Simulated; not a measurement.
Species: the argon ion Ar3+. Configuration: [Ne] 3s2 3p3 (the NIST ground configuration). Calculated with a radial shooting solver on a logarithmic mesh with Libxc functionals: Dirac Kohn-Sham, AM05, spin-unpolarised, spherical densities, finite nucleus; open shells fill j = l - 1/2 first; Fermi nuclear charge, rms radius 3.4274 fm.

Normalised radial functions P(r) = r R(r) (large component), r in bohr:

```
   r/bohr * 1s1/2 (the largest magnitude, 3.06, reaches the edge; | marks zero)
 0.003154 |       *
 0.003977 |         *
 0.005056 |            *
 0.006377 |              *
 0.008106 |                  *
  0.01022 |                      *
  0.01289 |                           *
  0.01639 |                                *
  0.02067 |                                     *
  0.02628 |                                           *
  0.03314 |                                                *
  0.04212 |                                                    *
  0.05312 |                                                      *
  0.06753 |                                                     *
  0.08517 |                                                 *
   0.1083 |                                         *
   0.1365 |                                *
   0.1736 |                     *
   0.2189 |            *
   0.2761 |     *
   0.3509 | *
   0.4426 |*
   0.5626 *
   0.7096 *
    0.902 *
    1.138 *
    1.446 *
    1.824 *
    2.318 *
    2.924 *
    3.717 *
    4.687 *
```

1s1/2: eigenvalue -3160.5 eV, 0 radial nodes, <r> = 0.0859 bohr, 90 % of the charge inside 0.153 bohr.

The run behind this took 0.08 s on one thread (processor not recorded).
